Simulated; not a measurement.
The numbers below are computed, except where a source is named.
All-electron atom: Fm in [Rn] 5f12 7s2.

Code: a radial shooting solver on a logarithmic mesh with Libxc functionals. Model: Dirac Kohn-Sham, PBE, spin-unpolarised, spherical densities, point nucleus; open shells fill j = l - 1/2 first.

Energy parts (Ry):
| part | energy |
|---|---|
| total | -69846.5047 |
| kinetic | 90597.4241 |
| electron-nucleus | -185049.5243 |
| Hartree | 25728.8761 |
| exchange-correlation | -1123.2805 |

Orbitals (lengths in bohr, moments of r in powers of bohr; r(max) is where P^2 peaks; r(90%) holds 90 % of the orbital's charge):
orbital  occ.  eigenvalue (Ry)    r(max)  r(90%)      <r^2>   <1/r>
1s1/2       2        -10478.48  0.006885  0.0224  0.0002039   145.0
2s1/2       2        -2021.576   0.04243  0.0787   0.002964   37.36
2p1/2       2        -1953.080   0.02950  0.0677   0.002003   37.16
2p3/2       4        -1522.642   0.03955  0.0828   0.003160   25.12
3s1/2       2        -523.2777    0.1205   0.191    0.01928   13.41
3p1/2       2        -492.4011    0.1110   0.184    0.01718   13.27
3p3/2       4        -391.0456    0.1307   0.212    0.02321   10.07
3d3/2       4        -344.3423   0.09984   0.188    0.01723   9.977
3d5/2       6        -324.9108    0.1049   0.196    0.01880   9.396
4s1/2       2        -139.4291    0.2672   0.399    0.08791   5.743
4p1/2       2        -125.2332    0.2626   0.400    0.08686   5.618
4p3/2       4        -97.71841    0.2999   0.454     0.1126   4.524
4d3/2       4        -75.83854    0.2864   0.456     0.1096   4.351
4d5/2       6        -70.96474    0.2967   0.471     0.1174   4.146
4f5/2       6        -42.13302    0.2476   0.464     0.1062   3.908
4f7/2       8        -40.77946    0.2520   0.471     0.1098   3.831
5s1/2       2        -31.94244    0.5436   0.799     0.3595   2.604
5p1/2       2        -26.11337    0.5551   0.830     0.3836   2.486
5p3/2       4        -18.99392    0.6293   0.946     0.4980   2.066
5d3/2       4        -10.59855    0.6660    1.06     0.6026   1.847
5d5/2       6         -9.54873    0.6892    1.10     0.6499   1.764
6s1/2       2         -4.38292     1.141    1.79      1.761   1.077
6p1/2       2         -2.66564     1.238    2.03      2.223  0.9499
6p3/2       4         -1.59236     1.462    2.49      3.272  0.7606
5f5/2       6         -0.42777    0.8179    1.79      1.532   1.227
7s1/2       2         -0.29865     3.198    5.74      16.92  0.3255
5f7/2       6         -0.28452    0.8358    1.89      1.708   1.181

The highest occupied level is 5f7/2 at -3.871 eV. The density falls to 0.001 e/bohr^3 at r = 5.01 bohr.

The calculation behind this took 0.24 s of wall time on one thread (processor not recorded).
